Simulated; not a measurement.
Bh, configuration [Rn] 5f14 6d5 7s2. All-electron calculation, Dirac Kohn-Sham, exchange-only LDA, spin-unpolarised, spherical densities, finite nucleus; open shells are shared between the two j in proportion to 2j + 1; Fermi nuclear charge, rms radius 5.97 fm (estimated from 0.836 A^(1/3) + 0.57 fm). Program: a radial shooting solver on a logarithmic mesh with Libxc functionals.

Unscreened Slater integrals over Kohn-Sham orbitals (eV). Large and small components are both included.

\begin{tabular}{lr}
integral & value \\ \hline
F0(6d5/2,6d5/2) & 10.628 \\
F2(6d5/2,6d5/2) & 5.3831 \\
F4(6d5/2,6d5/2) & 3.5059 \\
F0(6d5/2,6d3/2) & 11.148 \\
F2(6d5/2,6d3/2) & 5.6570 \\
G2(6d5/2,6d3/2) & 5.6266 \\
G4(6d5/2,6d3/2) & 3.6799 \\
F0(6d5/2,7s1/2) & 9.2171 \\
G2(6d5/2,7s1/2) & 3.7081 \\
F0(6d5/2,5f7/2) & 13.826 \\
F2(6d5/2,5f7/2) & 3.6639 \\
F4(6d5/2,5f7/2) & 1.7611 \\
G1(6d5/2,5f7/2) & 1.3789 \\
G3(6d5/2,5f7/2) & 1.1554 \\
G5(6d5/2,5f7/2) & 0.90639 \\
F0(6d3/2,6d3/2) & 11.747 \\
F2(6d3/2,6d3/2) & 6.0325 \\
F0(6d3/2,7s1/2) & 9.5206 \\
G2(6d3/2,7s1/2) & 3.3989 \\
F0(6d3/2,5f7/2) & 15.031 \\
F2(6d3/2,5f7/2) & 4.3689 \\
G3(6d3/2,5f7/2) & 1.5079 \\
G5(6d3/2,5f7/2) & 1.1731 \\
F0(7s1/2,7s1/2) & 8.4303 \\
F0(7s1/2,5f7/2) & 10.848 \\
G3(7s1/2,5f7/2) & 0.44482 \\
F0(5f7/2,5f7/2) & 29.156 \\
F2(5f7/2,5f7/2) & 14.686 \\
F4(5f7/2,5f7/2) & 9.7078 \\
F6(5f7/2,5f7/2) & 7.1791 \\
\end{tabular}

Timing: the run behind this took 0.2 s (wall time) on one thread (processor not recorded).
